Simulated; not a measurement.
Reaction (redistribution): `[CH3][AlH][SiH2]Br` + `[SiH3]NCS` → `[CH3][AlH][CH2]S` + `[SiH3]N[SiH2]Br`

Program: an electronic-structure code. Geometries: PBE0-D4/def2-TZVP. ΔE: electronic, gas phase. CCSD(T)/CBS is the MP2 limit (def2-TZVPP, def2-QZVPP) plus CCSD(T) − MP2 in def2-TZVPP, frozen cores. For Br outer-core shells are correlated without core-valence functions, which leaves a few kJ/mol of doubt a bond. Scalar relativity is left out up to krypton. One conformer a species, not always the lowest. Close contacts that the SMILES don't draw, and that count in the energies: Br···Al 2.67 Å in `[CH3][AlH][SiH2]Br`; S···Al 2.50 Å in `[CH3][AlH][CH2]S`.

```json
{"species": "`[CH3][AlH][SiH2]Br`", "HF/def2-TZVPP energy (Eh)": "-3144.70061"}
{"species": "`[SiH3]NCS`", "HF/def2-TZVPP energy (Eh)": "-782.92693"}
{"species": "`[CH3][AlH][CH2]S`", "HF/def2-TZVPP energy (Eh)": "-719.30873"}
{"species": "`[SiH3]N[SiH2]Br`", "HF/def2-TZVPP energy (Eh)": "-3208.37958"}
```

(1) Work out ΔE.

Largest T1 diagnostic among the species: 0.011.

Answers

(1) ΔE = (-719.30873) + (-3208.37958) − (-3144.70061) − (-782.92693) = -0.06077 Eh = -1.65 eV. CCSD(T)/CBS gives -1.58 eV.

From PBE to PBE0 (25 % exact exchange), in def2-TZVPP and without D4, ΔE moves by −0.09 eV.

Wall times of runs on species here (10 to 11 atoms): PBE0-D4/def2-TZVPP single point (4 runs), 2.4 to 6 s each; PBE0-D4/def2-TZVP vibrational analysis (2 runs), 2 to 3.6 min each. They ran on 2 to 4 threads of various Arm Neoverse and Intel Xeon processors. The hosts were shared, and the program was a development build.
